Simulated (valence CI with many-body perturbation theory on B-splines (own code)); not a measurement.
**E1 transitions of Pa⁸⁵⁺**

Method: valence CI with perturbative core correlation (CI+MBPT): four valence electrons over a frozen Dirac-Fock core [He], radial functions for each j: 11 s, 11 p, 10 d, 8 f, 5 g, 2 h, with the one-electron correlation potential Σ1 (screened to all orders), the two-electron term Σ2, the three-electron term Σ3, Breit, model QED; selected single and double excitations, second order for the rest, scaled by the run's own slope (own B-spline code, finite nucleus).

The last digits are not significant, and no measured levels were compared; by estimate large intervals hold to a few tenths of a per cent, small ones and those within an open d or f shell to about a per cent. Among the levels kept, up to 960 cm⁻¹ of a level comes from second order outside the variational space, and about a tenth of that is noise between levels of different J, which matters for small intervals.

Lines 1 to 50 of 584 in falling wavelength, among levels below 201940 × 10³ cm⁻¹, chosen from the strongest by gf and those to the six lowest levels. Wavelengths and rates use the calculated energies. Electric multipoles are in the length gauge, E1 and E2 with the static RPA response of the core. Weak lines are less certain than strong ones. Lines between different terms over intervals too small for the method are left out, as are lines whose strength nearly cancels. The highest levels of a list are the least certain.

Levels are named by their leading jj configuration (3d3/2^4 stands for four electrons in 3d with j = 3/2), which in mixed levels can hold well under half, so a name can repeat and another be missing. Letters in brackets count levels of one name in rising energy.

```
λ vac (Å)                           Upper                           Lower   A (s⁻¹)  S (a.u.) with core polarisation  S without
    226.1          (2s 2p1/2^2 4p1/2) J=1             (2s 2p1/2^2 4s) J=1  2.20e+09                         3.76e-02   3.76e-02
    190.3          (2s 2p1/2^2 4f7/2) J=3          (2s 2p1/2^2 4d5/2) J=2  4.03e+09                         9.59e-02   9.59e-02
    174.9          (2s 2p1/2^2 4f7/2) J=4          (2s 2p1/2^2 4d5/2) J=3  5.44e+09                         1.29e-01   1.29e-01
    173.1          (2s^2 2p1/2 4f7/2) J=4          (2s^2 2p1/2 4d5/2) J=3  5.60e+09                         1.29e-01   1.29e-01
    169.8          (2s^2 2p1/2 4f7/2) J=3          (2s^2 2p1/2 4d5/2) J=2  5.65e+09                         9.55e-02   9.55e-02
    95.12          (2s^2 2p1/2 4f5/2) J=2          (2s^2 2p1/2 4d3/2) J=1  2.79e+10                         5.92e-02   5.92e-02
    94.94      (2s 2p1/2 2p3/2 3p1/2) J=3         (2s 2p1/2 2p3/2 3s) J=3  5.60e+09                         1.65e-02   1.65e-02
    92.24          (2s 2p1/2^2 4f5/2) J=3          (2s 2p1/2^2 4d3/2) J=2  3.43e+10                         9.30e-02   9.30e-02
    90.64          (2s 2p1/2^2 4f5/2) J=2          (2s 2p1/2^2 4d3/2) J=1  3.27e+10                         6.00e-02   6.00e-02
    88.25          (2s^2 2p1/2 4f5/2) J=3          (2s^2 2p1/2 4d3/2) J=2  3.93e+10                         9.32e-02   9.32e-02
    81.58          (2s^2 2p3/2 3p1/2) J=2             (2s^2 2p3/2 3s) J=2  9.57e+09                         1.28e-02   1.28e-02
    81.45          (2s 2p1/2^2 4d5/2) J=3          (2s 2p1/2^2 4p3/2) J=2  8.44e+10                         1.58e-01   1.58e-01
    80.39          (2s^2 2p1/2 4d5/2) J=2          (2s^2 2p1/2 4p3/2) J=1  7.65e+10                         9.81e-02   9.81e-02
    79.96          (2s^2 2p1/2 4d5/2) J=3          (2s^2 2p1/2 4p3/2) J=2  8.82e+10                         1.56e-01   1.56e-01
    79.22          (2s 2p1/2^2 4d5/2) J=2          (2s 2p1/2^2 4p3/2) J=1  8.32e+10                         1.02e-01   1.02e-01
    64.26  (2s 2p1/2 2p3/2 3p1/2) J=2 [b]         (2s 2p1/2 2p3/2 3s) J=3  2.70e+10                         1.77e-02   1.77e-02
    38.36      (2s 2p1/2 2p3/2 3d5/2) J=5          (2s^2 2p3/2 3d5/2) J=4  5.18e+10                         1.59e-02   1.59e-02
    37.91  (2s 2p1/2 2p3/2 3d5/2) J=4 [b]          (2s^2 2p3/2 3d5/2) J=3  2.61e+10                         6.32e-03   6.33e-03
    36.92      (2s 2p1/2 2p3/2^2) J=2 [a]              (2s^2 2p3/2^2) J=2  4.63e+09                         5.75e-04   5.76e-04
    36.56       (2p1/2^2 2p3/2 3d5/2) J=2       (2p1/2^2 2p3/2 3p3/2) J=2  7.65e+10                         9.22e-03   9.22e-03
    36.02       (2p1/2^2 2p3/2 3d5/2) J=1       (2p1/2^2 2p3/2 3p3/2) J=0  1.17e+11                         8.12e-03   8.12e-03
    35.63          (2s^2 2p3/2 3d5/2) J=1          (2s^2 2p3/2 3p3/2) J=0  9.35e+10                         6.26e-03   6.26e-03
    35.61          (2s^2 2p3/2 3d5/2) J=2          (2s^2 2p3/2 3p3/2) J=2  6.88e+10                         7.66e-03   7.66e-03
    34.62       (2p1/2^2 2p3/2 3d5/2) J=3       (2p1/2^2 2p3/2 3p3/2) J=2  2.28e+11                         3.26e-02   3.26e-02
    34.54          (2s 2p1/2^2 3d5/2) J=3          (2s 2p1/2^2 3p3/2) J=2  2.71e+11                         3.85e-02   3.85e-02
    34.36       (2p1/2^2 2p3/2 3d5/2) J=4       (2p1/2^2 2p3/2 3p3/2) J=3  2.79e+11                         5.03e-02   5.03e-02
    34.21  (2s 2p1/2 2p3/2 3d5/2) J=2 [d]  (2s 2p1/2 2p3/2 3p3/2) J=1 [d]  1.82e+11                         1.80e-02   1.80e-02
    34.15  (2s 2p1/2 2p3/2 3d5/2) J=3 [b]  (2s 2p1/2 2p3/2 3p3/2) J=3 [b]  1.12e+11                         1.53e-02   1.53e-02
    34.12  (2s 2p1/2 2p3/2 3d5/2) J=2 [c]  (2s 2p1/2 2p3/2 3p3/2) J=1 [c]  1.73e+11                         1.69e-02   1.69e-02
    33.98          (2s^2 2p1/2 3d5/2) J=2          (2s^2 2p1/2 3p3/2) J=1  1.64e+11                         1.59e-02   1.59e-02
    33.92  (2s 2p1/2 2p3/2 3d5/2) J=2 [a]  (2s 2p1/2 2p3/2 3p3/2) J=2 [a]  6.15e+10                         5.92e-03   5.92e-03
    33.91  (2s 2p1/2 2p3/2 3d5/2) J=3 [c]  (2s 2p1/2 2p3/2 3p3/2) J=2 [c]  1.83e+11                         2.47e-02   2.47e-02
    33.87  (2s 2p1/2 2p3/2 3d5/2) J=4 [a]  (2s 2p1/2 2p3/2 3p3/2) J=3 [a]  2.66e+11                         4.60e-02   4.60e-02
    33.82  (2s 2p1/2 2p3/2 3d5/2) J=4 [b]  (2s 2p1/2 2p3/2 3p3/2) J=3 [b]  1.84e+11                         3.15e-02   3.15e-02
    33.81  (2s 2p1/2 2p3/2 3d5/2) J=3 [d]  (2s 2p1/2 2p3/2 3p3/2) J=2 [d]  2.27e+11                         3.03e-02   3.03e-02
    33.76          (2s^2 2p3/2 3d5/2) J=3          (2s^2 2p3/2 3p3/2) J=2  2.07e+11                         2.75e-02   2.75e-02
    33.57  (2s 2p1/2 2p3/2 3d5/2) J=2 [b]  (2s 2p1/2 2p3/2 3p3/2) J=1 [b]  8.03e+10                         7.49e-03   7.49e-03
    33.56  (2s 2p1/2 2p3/2 3d5/2) J=3 [a]  (2s 2p1/2 2p3/2 3p3/2) J=2 [a]  1.98e+11                         2.58e-02   2.58e-02
    33.47  (2s 2p1/2 2p3/2 3d5/2) J=4 [c]  (2s 2p1/2 2p3/2 3p3/2) J=3 [c]  2.77e+11                         4.61e-02   4.61e-02
    33.44      (2s 2p1/2 2p3/2 3d5/2) J=5      (2s 2p1/2 2p3/2 3p3/2) J=4  2.19e+11                         4.44e-02   4.44e-02
    33.29  (2s 2p1/2 2p3/2 3d5/2) J=1 [c]  (2s 2p1/2 2p3/2 3p3/2) J=0 [b]  1.18e+11                         6.44e-03   6.44e-03
    33.27  (2s 2p1/2 2p3/2 3d5/2) J=1 [a]  (2s 2p1/2 2p3/2 3p3/2) J=0 [a]  1.23e+11                         6.72e-03   6.72e-03
    33.22  (2s 2p1/2 2p3/2 3d5/2) J=2 [d]  (2s 2p1/2 2p3/2 3p3/2) J=2 [d]  5.79e+10                         5.24e-03   5.24e-03
    33.15          (2s^2 2p1/2 3d5/2) J=3          (2s^2 2p1/2 3p3/2) J=2  2.84e+11                         3.57e-02   3.57e-02
    32.97          (2s 2p1/2^2 3d5/2) J=2          (2s 2p1/2^2 3p3/2) J=1  2.70e+11                         2.39e-02   2.39e-02
    32.87          (2s^2 2p3/2 3d5/2) J=4          (2s^2 2p3/2 3p3/2) J=3  3.17e+11                         4.99e-02   5.00e-02
    32.80  (2s 2p1/2 2p3/2 3d5/2) J=3 [b]  (2s 2p1/2 2p3/2 3p3/2) J=2 [b]  1.27e+11                         1.55e-02   1.55e-02
    32.78       (2p1/2^2 2p3/2 3d5/2) J=2       (2p1/2^2 2p3/2 3p3/2) J=1  2.04e+11                         1.77e-02   1.77e-02
    32.44          (2s 2p1/2 2p3/2^2) J=3              (2s^2 2p3/2^2) J=2  2.38e+10                         2.81e-03   2.82e-03
    32.19  (2s 2p1/2 2p3/2 3d5/2) J=2 [a]  (2s 2p1/2 2p3/2 3p3/2) J=1 [a]  1.91e+11                         1.58e-02   1.58e-02
```

The run behind this took 95 s (wall time) on one thread of Arm Neoverse V1. The host was shared, so the time is rough.
